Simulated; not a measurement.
F₆In₂, singlet, geometry from GFN2-xTB (such geometries of metal compounds can be far from the true shape) (core potentials on In). Base run: B3LYP/def2-SVP.

Geometry (Å):
```xyz
8

In     1.7410    -0.0146    -0.0108
In    -1.7410     0.0146     0.0108
F      0.0110     1.3181    -0.0047
F      2.5715     0.7045     1.5972
F      2.5395    -0.7473    -1.6287
F     -0.0110    -1.3181     0.0047
F     -2.5515    -0.6932     1.6338
F     -2.5595     0.7360    -1.6023
```
Charge 0, spin multiplicity 1.
All else is at the program's defaults.
Base energy -979.15605 Eh.

Variants of this job, named by their change:

| change | ΔE vs base (eV) | <S^2> | outcome |
|---|---|---|---|
| base | 0.00 | 0.000 | converged |
| reference = unrestricted | 0.00 | 0.000 | converged |
| charge = 1; multiplicity = 4; reference = restricted open-shell | - | - | cut at the time limit |
| charge = 0; multiplicity = 3 | [?] | [?] | converged |
| charge = 0; multiplicity = 3; reference = restricted open-shell | 5.33 | 2.000 | converged |
| charge = 1; multiplicity = 2; reference = restricted open-shell | [?] | 0.750 | converged |
| charge = 1; multiplicity = 4 | - | - | cut at the time limit |
| charge = 1; multiplicity = 2 | 12.74 | 0.756 | converged |
| charge = -1; multiplicity = 2 | -2.18 | 0.752 | converged |

What belongs in the gaps?


- charge = 0; multiplicity = 3, ΔE vs base (eV): 5.26
- charge = 0; multiplicity = 3, <S^2>: 2.007
- charge = 1; multiplicity = 2; reference = restricted open-shell, ΔE vs base (eV): 12.79

All states are at the same geometry, so the differences are vertical. Another spin state of an ion may lie lower. Anions depend strongly on diffuse functions, and one that lies above the neutral species isn't bound at this level. A row whose <S^2> is well above S(S+1) is a mixture of spin states.
